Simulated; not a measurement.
Consider the ligand exchange at a Zn–F bond: `[F][ZnH]` + CH₃OH → `C[O][ZnH]` + H–F.

Computed with an electronic-structure code on PBE0-D4/def2-TZVP structures; ΔE is electronic, products minus reactants. CCSD(T)/CBS is the MP2 limit (def2-TZVPP, def2-QZVPP) plus CCSD(T) − MP2 in def2-TZVPP, frozen cores. This one scheme is used for every species. Functionals use def2-TZVPP. Scalar relativity is left out up to krypton.

```
  level  ΔE (kJ/mol)
 revPBE         51.9
   PBE0         49.5
r2SCANh         49.6
  BHLYP         54.8
```

(1) What does CCSD(T)/CBS give? (Best estimate.)

Largest T1 diagnostic among the species: 0.018.

Answers

(1) The program gave: +45.9 kJ/mol. The listed levels differ from it by 6.0, 3.6, 3.7, 8.9 kJ/mol.

The D4 term adds −4.4 kJ/mol with B3LYP and −2.4 kJ/mol with PBE0; it sums over pairs of atoms, weighted by their polarisabilities, and B3LYP, whose exchange is more repulsive, gets the larger term. In def2-TZVPP, CCSD(T) changes the Hartree–Fock value by −16.9 kJ/mol (the triples alone add −2.6 kJ/mol) and MP2 by −21.0 kJ/mol.

B3LYP here is the variant with VWN-RPA as its local correlation; programs differ in this.

Wall-clock times of runs on species here (2 to 7 atoms): PBE0-D4/def2-TZVPP single point (4 runs), 0.15 to 2 s each; CCSD(T)/def2-QZVPP single point (2 runs), 0.75 to 87 s each. They ran on 2 threads of AMD EPYC 7R13 (where recorded). Some hosts were shared with other jobs. The program was a development build.
